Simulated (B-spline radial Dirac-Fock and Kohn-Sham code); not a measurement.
## Neutral einsteinium: differential elastic cross section for electrons at 1.86 keV

The computed values come from an atomic code on a B-spline grid: relativistic (Dirac) partial waves in the static field of the Dirac-Fock atom with Furness-McCarthy exchange, without polarisation or absorption potentials.

```
θ (°)  dσ/dΩ (a₀²/sr)  Sherman function
    5            71.6            -0.001
   10            13.8            -0.003
   15            4.08            -0.005
   20            1.91             0.005
   25            1.11             0.025
   30           0.712             0.039
   35           0.480             0.032
   40           0.331            -0.006
   45           0.232            -0.071
   50           0.170            -0.133
   55           0.138            -0.142
   60           0.126            -0.073
   65           0.124             0.036
   70           0.122             0.137
   75           0.111             0.217
   80          0.0879             0.280
   85          0.0572             0.328
   90          0.0289             0.295
   95          0.0144            -0.215
  100          0.0218            -0.592
  105          0.0513            -0.363
  110          0.0938            -0.205
  115           0.134            -0.114
  120           0.155            -0.054
  125           0.147            -0.009
  130           0.110             0.034
  135          0.0574             0.088
  140          0.0137             0.142
  145         0.00594            -0.800
  150          0.0556            -0.238
  155           0.170            -0.124
  160           0.339            -0.076
  165           0.534            -0.049
  170           0.716            -0.030
  175           0.845            -0.014
```

The total elastic cross section is 9.29 a₀², the first transport cross section 1.65 a₀² and the second, weighted with (3/2) sin²θ, 1.61 a₀². The mean deflection is ⟨1 − cos θ⟩ = 0.177, and 7.4 % of the collisions scatter beyond 90°.

On this grid of angles the cross section has minima near 95°, 145°, from interference among the few low partial waves with large phase shifts.
